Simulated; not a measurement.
Db+, 104 electrons, occupied as [Rn] 5f14 6d4 (not the ground configuration).

All-electron calculation, Dirac Kohn-Sham, PBE, spin-unpolarised, spherical densities, finite nucleus; open shells are shared between the two j in proportion to 2j + 1; Fermi nuclear charge, rms radius 5.96 fm (estimated from 0.836 A^(1/3) + 0.57 fm). Program: a radial shooting solver on a logarithmic mesh with Libxc functionals.

Energy parts (Ry):
| part | energy |
|---|---|
| total | -79437.4483 |
| kinetic | 106242.5700 |
| electron-nucleus | -213354.6949 |
| Hartree | 28908.7809 |
| exchange-correlation | -1234.1043 |

Orbitals (lengths in bohr, moments of r in powers of bohr; r(max) is where P^2 peaks):
\begin{tabular}{lrrr}
orbital & occ. & eigenvalue (Ry) & r(max) \\ \hline
1s1/2 & 2 & -11839.25 & 0.006219 \\
2s1/2 & 2 & -2332.960 & 0.03911 \\
2p1/2 & 2 & -2265.307 & 0.02654 \\
2p3/2 & 4 & -1708.812 & 0.03734 \\
3s1/2 & 2 & -613.2235 & 0.1116 \\
3p1/2 & 2 & -580.9902 & 0.1021 \\
3p3/2 & 4 & -448.4461 & 0.1232 \\
3d3/2 & 4 & -397.9088 & 0.09370 \\
3d5/2 & 6 & -373.5137 & 0.09903 \\
4s1/2 & 2 & -168.3997 & 0.2470 \\
4p1/2 & 2 & -153.0384 & 0.2417 \\
4p3/2 & 4 & -116.2807 & 0.2809 \\
4d3/2 & 4 & -92.20012 & 0.2671 \\
4d5/2 & 6 & -85.88610 & 0.2777 \\
4f5/2 & 6 & -54.17390 & 0.2295 \\
4f7/2 & 8 & -52.37084 & 0.2340 \\
5s1/2 & 2 & -40.64886 & 0.4977 \\
5p1/2 & 2 & -34.07503 & 0.5051 \\
5p3/2 & 4 & -24.14335 & 0.5815 \\
5d3/2 & 4 & -14.54594 & 0.6089 \\
5d5/2 & 6 & -13.09838 & 0.6319 \\
6s1/2 & 2 & -6.54492 & 1.025 \\
6p1/2 & 2 & -4.46020 & 1.097 \\
6p3/2 & 4 & -2.80749 & 1.312 \\
5f5/2 & 6 & -2.27039 & 0.7157 \\
5f7/2 & 8 & -2.02570 & 0.7308 \\
6d3/2 & 1.6 & -0.71759 & 1.762 \\
6d5/2 & 2.4 & -0.62955 & 1.891 \\
\end{tabular}

The highest occupied level is 6d5/2 at -8.565 eV. The density falls to 0.001 e/bohr^3 at r = 4.39 bohr. The electron density at the nucleus is 1.878e+07 e/bohr^3.

Timing: the calculation behind this took 0.24 s of wall time on one thread (processor not recorded).
